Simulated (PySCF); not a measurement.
## Ionisation energy of At²⁺ by level of theory

At²⁺ [Xe] 4f14 5d10 6s2 6p3 (4S) → At³⁺ [Xe] 4f14 5d10 6s2 6p2 (3P), as a difference of total energies. All numbers are calculated (PySCF 2.14, scalar relativity by spin-free X2C-1e, in x2c-TZVPPall). Correlated levels: valence: [Xe] 4f14 5d10 frozen; valence and next inner shell: [Kr] 4d10 4f14 frozen. The calculations carry no spin-orbit coupling.

**Question.** Order these methods by the ionisation energy they give, lowest first.
A. PBE
B. MP2 (valence and next inner shell)
C. r2SCAN
D. SCS-MP2 (valence)

**Answer.** D (28.512 eV), A (28.661 eV), B (28.849 eV), C (28.907 eV).

Spin-orbit coupling is strong in these open shells (close to jj coupling). The scalar numbers leave it out and a first-order estimate fails, so it can dominate the gap to the real levels.

Errors of the correlated levels include the incompleteness of this basis and the frozen core.

For comparison: 26.58 ± 0.05 eV (semi-empirical (NIST evaluation); NIST Atomic Spectra Database, ionization energies).
